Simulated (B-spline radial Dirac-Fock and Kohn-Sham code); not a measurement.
Atomic curium: differential elastic cross section for electrons at 146 keV

Model: relativistic (Dirac) partial waves in the static field of the Dirac-Fock atom with Furness-McCarthy exchange, without polarisation or absorption potentials. Program: a B-spline atomic structure program.

Input of the calculation (task.json; shells as n, l, electrons):

```json
{"items": [{
  "Z": 96,
  "q": 0,
  "cfg": [[1, 0, 2], [2, 0, 2], [2, 1, 6], [3, 0, 2], [3, 1, 6], [3, 2, 10], [4, 0, 2], [4, 1, 6], [4, 2, 10], [4, 3, 14], [5, 0, 2], [5, 1, 6], [5, 2, 10], [5, 3, 7], [6, 0, 2], [6, 1, 6], [6, 2, 1], [7, 0, 2]],
  "A": 247,
  "rrms": 5.8153,
  "do": "elastic",
  "energies": [[146000.0, 0]],
  "theta": [5, 10, 15, 20, 25, 30, 35, 40, 45, 50, 55, 60, 65, 70, 75, 80, 85, 90, 95, 100, 105, 110, 115, 120, 125, 130, 135, 140, 145, 150, 155, 160, 165, 170, 175]
}]}
```

Launch: `python xray2_run.py task.json out`

```
θ (°)  dσ/dΩ (Å²/sr)  Sherman function
    5          0.607             0.000
   10         0.0620             0.000
   15         0.0152             0.002
   20        0.00540             0.009
   25        0.00243             0.020
   30        0.00127             0.034
   35       0.000744             0.046
   40       0.000476             0.054
   45       0.000328             0.052
   50       0.000240             0.039
   55       0.000184             0.016
   60       0.000146            -0.018
   65       0.000119            -0.060
   70       9.94e-05            -0.109
   75       8.44e-05            -0.162
   80       7.26e-05            -0.217
   85       6.33e-05            -0.273
   90       5.57e-05            -0.329
   95       4.95e-05            -0.382
  100       4.43e-05            -0.431
  105       4.00e-05            -0.474
  110       3.63e-05            -0.511
  115       3.32e-05            -0.539
  120       3.06e-05            -0.558
  125       2.84e-05            -0.567
  130       2.65e-05            -0.565
  135       2.49e-05            -0.552
  140       2.36e-05            -0.527
  145       2.25e-05            -0.491
  150       2.15e-05            -0.444
  155       2.08e-05            -0.387
  160       2.02e-05            -0.321
  165       1.97e-05            -0.247
  170       1.94e-05            -0.168
  175       1.92e-05            -0.085
```

The total elastic cross section is 0.254 Å², the first transport cross section 0.00117 Å² and the second, weighted with (3/2) sin²θ, 0.00252 Å². The mean deflection is ⟨1 − cos θ⟩ = 0.00459, and 0.081 % of the collisions scatter beyond 90°.
